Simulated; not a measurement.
Calculated with an electronic-structure code (gas phase, PBE0-D4/def2-TZVP geometries, no zero-point term in ΔE). CBS: MP2 limit from def2 TZ/QZ plus the TZ coupled-cluster correction, frozen cores. This one scheme is used for every species. DFT in def2-TZVPP. def2 core potentials past Kr. For Sn outer-core shells are correlated without core-valence functions, which leaves a few kJ/mol of doubt a bond. One conformer a species, not always the lowest.

Consider the ligand exchange at the Sn–Cl bond: `[Cl][Sn]([Cl])([Cl])[Cl]` + `CC(C)(C)N` → `CC(C)(C)[NH][Sn]([Cl])([Cl])[Cl]` + HCl.

`[Cl][Sn]([Cl])([Cl])[Cl]`:

Cartesian coordinates in Å:
```
Cl -0.978 -1.100 1.751
Sn 0.000 0.000 0.000
Cl -1.619 0.727 -1.443
Cl 1.179 1.794 0.790
Cl 1.417 -1.421 -1.098
```

`CC(C)(C)N`:

```xyz
16

C     0.372   -0.856    1.188
C     0.024    0.113    0.066
C    -1.487    0.265   -0.040
C     0.585   -0.408   -1.259
N     0.573    1.420    0.429
H    -0.026   -0.494    2.138
H     1.457   -0.959    1.290
H    -0.039   -1.849    0.990
H    -1.751    0.976   -0.829
H    -1.897    0.635    0.902
H    -1.961   -0.690   -0.279
H     0.354    0.284   -2.074
H     0.168   -1.385   -1.519
H     1.673   -0.512   -1.203
H     0.371    2.096   -0.300
H     1.584    1.365    0.501
```

`CC(C)(C)[NH][Sn]([Cl])([Cl])[Cl]`:

Z-matrix (Å, degrees):
```
C
C 1 1.521
H 1 1.091 2 110.4
H 1 1.092 2 111.0 3 -120.4
H 1 1.096 2 111.5 3 118.4
C 2 1.527 1 110.2 3 -61.9
C 2 1.527 1 109.7 3 59.3
N 2 1.470 1 108.6 3 175.5
H 6 1.093 2 110.9 1 -58.9
H 6 1.094 2 110.6 1 -179.0
H 6 1.093 2 111.0 1 61.3
H 7 1.091 2 110.5 1 58.1
H 7 1.093 2 110.7 1 178.0
H 7 1.093 2 110.6 1 -62.5
Sn 8 1.990 2 123.3 1 43.3
H 8 1.014 2 111.7 1 178.0
Cl 15 2.317 8 117.5 2 37.7
Cl 15 2.300 8 111.6 2 -84.1
Cl 15 2.304 8 105.8 2 158.4
```

HCl:

```xyz
2

Cl    0.451    0.255   -0.374
H    -0.451   -0.255    0.374
```

Problem. Is it downhill or uphill in electronic energy at CCSD(T)/CBS, and by how much? (An estimate is asked.)

Solution. The calculation gave: Uphill: ΔE = +0.59 eV.

Problem. What do these levels give: r2SCAN-D4, ωB97M-V, revPBE, CCSD/def2-SVP, HF/def2-QZVPP, CCSD/CBS(def2)? (Estimate.)

Solution. The program gave: r2SCAN-D4 0.69, ωB97M-V 0.67, revPBE 0.86, CCSD/def2-SVP 0.62, HF/def2-QZVPP 0.98, CCSD/CBS(def2) 0.64 eV.

Largest T1 diagnostic among the species: 0.011.

From r2SCAN to r2SCAN0 (25 % exact exchange), in def2-TZVPP and without D4, ΔE moves by +0.03 eV. The D4 term adds −0.19 eV with B3LYP and −0.12 eV with PBE0; it sums over pairs of atoms, weighted by their polarisabilities, and B3LYP, whose exchange is more repulsive, gets the larger term.

B3LYP here is the variant with VWN-RPA as its local correlation; programs differ in this.

Wall-clock times of runs on species here (2 to 19 atoms): PBE0-D4/def2-TZVPP single point (4 runs), 0.2 to 6.5 s each on 2 to 6 threads, plus one NVIDIA H100 GPU for one of the runs; r2SCAN-D4/def2-TZVPP single point (4 runs), 0.6 to 6.5 s each on 2 to 6 threads, plus one NVIDIA H100 GPU for one of the runs; wB97M-V/def2-TZVPP single point (4 runs), 0.8 to 19 s each on 2 to 6 threads, plus one NVIDIA H100 GPU for one of the runs; CCSD(T)/def2-QZVPP single point (2 runs), 0.95 to 19 s each on 2 threads, plus one NVIDIA H100 GPU for one of the runs; MP2/def2-QZVPP single point (2 runs), 9 to 42 s each on 4 to 6 threads, plus one NVIDIA H100 GPU for one of the runs; PBE0-D4/def2-TZVP vibrational analysis (2 runs), 1.5 s to 5.1 min each on 2 to 4 threads. The processor was Arm Neoverse V2 (where recorded). Some hosts and some GPUs were shared, and the program was a development build.
